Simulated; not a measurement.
The same hydrogenolysis along the group C, Si, Ge, Sn.

Computed with an electronic-structure code on PBE0-D4/def2-TZVP structures; ΔE is electronic, products minus reactants. CCSD(T)/CBS adds triple-zeta CCSD(T) − MP2 to the extrapolated MP2 energy (def2 sets, frozen cores). This one scheme is used for every species. Functionals use def2-TZVPP. Elements past krypton have def2 core potentials. For Ge, Sn outer-core shells are correlated without core-valence functions, which leaves a few kJ/mol of doubt a bond. Scalar relativity is left out up to krypton. Each species was taken in one conformer, which may not be the lowest.

| reaction | ωB97M-V (kcal/mol) | RPA@PBE/def2-TZVPP (kcal/mol) | ωB97X-V (kcal/mol) |
| --- | --- | --- | --- |
| `OC(F)(F)F` + H₂ → `OC(F)F` + H–F | -10.5 | -12.3 | -10.4 |
| `O[Si](F)(F)F` + H₂ → `O[SiH](F)F` + H–F | 30.8 | 29.8 | 30.3 |
| `[OH][Ge]([F])([F])[F]` + H₂ → `[OH][GeH]([F])[F]` + H–F | 7.7 | 8.3 | 8.2 |
| `[OH][Sn]([F])([F])[F]` + H₂ → `[OH][SnH]([F])[F]` + H–F | 2.0 | 1.8 | 2.8 |

Task: Give the CCSD(T)/CBS values in the same order. (An estimate is asked.)

Result: The calculation gave: -14.0, 30.4, 6.5, 2.3 kcal/mol.

Largest T1 diagnostic: 0.015, for `[OH][Sn]([F])([F])[F]`.

Wall times of runs on species here (2 to 6 atoms): PBE0-D4/def2-TZVPP single point (10 runs), 0.05 to 2.8 s each; PBE0-D4/def2-TZVP vibrational analysis (10 runs), 0.15 to 77 s each. They ran on 2 to 4 threads of AMD EPYC 7R13 or Arm Neoverse V1 (where recorded). Some hosts were shared with other jobs. The program was a development build.
